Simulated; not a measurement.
Results of a calculation; reference values are marked as such.
Problem. No I, configuration [Hg] 5f14 6p5 7s2 7p1 (not the ground configuration). Code: a radial shooting solver on a logarithmic mesh with Libxc functionals. Model: Dirac Kohn-Sham, LDA (Slater exchange, Perdew-Wang correlation), spin-unpolarised, spherical densities, point nucleus; open shells are shared between the two j in proportion to 2j + 1. Some entries of the table are withheld. Estimate them.

orbital,occ.,eigenvalue (Ry),<r^2> (bohr^2),<1/r> (bohr^-1)
1s1/2,2,-11017.26,0.0001918,151.3
2s1/2,2,-2143.452,0.002777,39.19
2p1/2,2,-2072.381,0.001865,38.97
2p3/2,4,-1595.148,0.003021,25.71
3s1/2,2,-558.0989,0.01811,14.01
3p1/2,2,-526.0432,(1),13.87
3p3/2,4,-413.1235,(2),10.34
3d3/2,4,-364.9700,0.01636,10.24
3d5/2,6,-343.6637,0.01793,9.620
4s1/2,2,-150.3530,0.08234,5.996
4p1/2,2,-135.5474,0.08111,5.870
4p3/2,4,-104.6025,0.1066,4.658
4d3/2,4,(3),0.1032,4.489
4d5/2,6,(4),0.1108,4.269
4f5/2,6,-46.55137,0.09909,4.037
4f7/2,8,-45.02954,0.1026,3.955
5s1/2,2,-35.08805,0.3326,2.734
5p1/2,2,-28.92095,0.3534,2.615
5p3/2,4,-20.72210,0.4659,2.145
5d3/2,4,-11.88451,0.5583,1.925
5d5/2,6,-10.68680,0.6044,1.834
6s1/2,2,-5.14463,1.614,1.129
6p1/2,1.66667,-3.29545,2.006,1.002
6p3/2,3.33333,-2.03440,2.961,0.7978
5f5/2,6,-0.96567,1.277,1.314
5f7/2,8,-0.79082,1.388,1.269
7s1/2,2,-0.48657,(5),0.3755
6d3/2,0,-0.27242,9.028,0.4771
6d5/2,0,-0.21618,10.91,0.4357
7p1/2,0.333333,(6),22.57,0.2827
7p3/2,0.666667,(7),35.08,0.2248

Solution. 
(1) 3p1/2 <r^2> (bohr^2): 0.01609
(2) 3p3/2 <r^2> (bohr^2): 0.02211
(3) 4d3/2 eigenvalue (Ry): -81.90644
(4) 4d5/2 eigenvalue (Ry): -76.49333
(5) 7s1/2 <r^2> (bohr^2): 12.76
(6) 7p1/2 eigenvalue (Ry): -0.20796
(7) 7p3/2 eigenvalue (Ry): -0.12831

The calculation behind this took 0.35 s (wall time) on one thread (processor not recorded).
